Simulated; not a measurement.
```yaml
crystal:
  periodic: [false, false, false]
  atoms:
    - {symbol: Al, position_ang: [-0.476906, -0.598461, 1.754127]}
    - {symbol: C, position_ang: [1.385852, -0.575276, -0.543600]}
    - {symbol: P, position_ang: [-0.567314, 1.414021, -0.502985]}
    - {symbol: C, position_ang: [-1.724885, 0.609213, 0.463443]}
    - {symbol: C, position_ang: [0.566038, 0.358547, -1.416068]}
    - {symbol: C, position_ang: [0.718723, -1.532317, 0.388902]}
    - {symbol: H, position_ang: [-1.500823, -1.556178, 2.584898]}
    - {symbol: H, position_ang: [0.327953, 0.535349, 2.555581]}
    - {symbol: H, position_ang: [2.074861, -1.095022, -1.258233]}
    - {symbol: H, position_ang: [2.124112, 0.028965, 0.062742]}
    - {symbol: H, position_ang: [-0.971699, 2.410056, -1.496360]}
    - {symbol: H, position_ang: [0.320277, 2.278799, 0.298184]}
    - {symbol: H, position_ang: [-2.321460, -0.042487, -0.170428]}
    - {symbol: H, position_ang: [-2.355492, 1.312011, 1.093780]}
    - {symbol: H, position_ang: [-0.164313, -0.237136, -2.104213]}
    - {symbol: H, position_ang: [1.198343, 0.959171, -2.173906]}
    - {symbol: H, position_ang: [0.073652, -2.159358, -0.233457]}
    - {symbol: H, position_ang: [1.378305, -2.178552, 0.873018]}
basis:
  gaussian: {orbitals: "6-31++G**"}
hamiltonian: {xc: {name: HF}}
correlation: {method: mp2}
scf: {omitted_lower_state_checks: [starts]}
output: {forces: true}
```

```sh
$ dft run in.yaml --threads 4 --pin off --events-out ev --progress --plain --max-ram 4787MiB
```

Output, abridged:

```
Functional definition: HF
1742 factors; integrals over basis functions are off by at most 7.1e-4 eV
mean field evaluation 1: about -20157.2408 eV, gradient 5.0e1 eV
mean field evaluation 2: about -20157.3582 eV, gradient 5.0e1 eV
mean field evaluation 4: about -20164.4132 eV, gradient 4.8e0 eV
mean field evaluation 8: about -20164.5101 eV, gradient 2.2e-4 eV
mean field -20164.51012507 eV, -741.0320791005 hartree, gradient 1.7e-6 eV, S^2 0.000000; 0 other end points of the search recorded, 0 dependent functions left out
14 core orbitals not correlated: weight in the atoms' cores, before any rotation towards them, 1.000 or more for the frozen orbitals, at most 0.000 for the correlated occupied ones
reference -20164.51012507 eV, -741.0320791005 hartree; 18, 18 occupied and 162, 162 virtual orbitals, 1742 factors
second order -21.22037510 eV of doubles, -0.00000000 eV of singles
Total energy: -20185.73050017 eV, -741.8119135016 hartree
Atom 0 at    -0.476906    -0.598461     1.754127 Å, force    -0.383400    -0.364879     0.054569 eV/Å
Atom 1 at     1.385852    -0.575276    -0.543600 Å, force     3.379856     0.429864    -0.188663 eV/Å
Atom 2 at    -0.567314     1.414021    -0.502985 Å, force     1.600907     3.398646    -0.286892 eV/Å
Atom 3 at    -1.724885     0.609213     0.463443 Å, force    -0.779252     0.178500     1.220635 eV/Å
Atom 4 at     0.566038     0.358547    -1.416068 Å, force    -1.139209    -0.768839    -2.454761 eV/Å
Atom 5 at     0.718723    -1.532317     0.388902 Å, force    -2.944364     1.046548    -0.609911 eV/Å
Atom 6 at    -1.500823    -1.556178     2.584898 Å, force     0.249119     0.240396    -0.175317 eV/Å
Atom 7 at     0.327953     0.535349     2.555581 Å, force     0.049421     0.062725     0.058561 eV/Å
Atom 8 at     2.074861    -1.095022    -1.258233 Å, force    -0.526879     0.176778     0.301893 eV/Å
Atom 9 at     2.124112     0.028965     0.062742 Å, force    -0.774072    -0.144634    -0.600284 eV/Å
Atom 10 at    -0.971699     2.410056    -1.496360 Å, force     0.103101    -0.889648     0.718946 eV/Å
Atom 11 at     0.320277     2.278799     0.298184 Å, force    -1.129778    -1.042927    -0.644945 eV/Å
Atom 12 at    -2.321460    -0.042487    -0.170428 Å, force    -0.214298    -0.044227     0.085955 eV/Å
Atom 13 at    -2.355492     1.312011     1.093780 Å, force     0.809219    -0.891831    -0.918742 eV/Å
Atom 14 at    -0.164313    -0.237136    -2.104213 Å, force     1.299353     0.650314     1.096073 eV/Å
Atom 15 at     1.198343     0.959171    -2.173906 Å, force    -0.951064    -0.705679     1.546068 eV/Å
Atom 16 at     0.073652    -2.159358    -0.233457 Å, force    -0.171392    -0.330390     0.073623 eV/Å
Atom 17 at     1.378305    -2.178552     0.873018 Å, force     1.522732    -1.000717     0.723191 eV/Å
Dipole moment:    -0.002704     0.790527    -1.215092 e Å
Checks for a lower state left out: starts
```

It took 7 s on 4 threads of Arm Neoverse V2 on a shared host, peak host memory 0.64 GiB.

The 6-31G sets use Cartesian d functions. Correlated methods freeze 14 core orbitals.
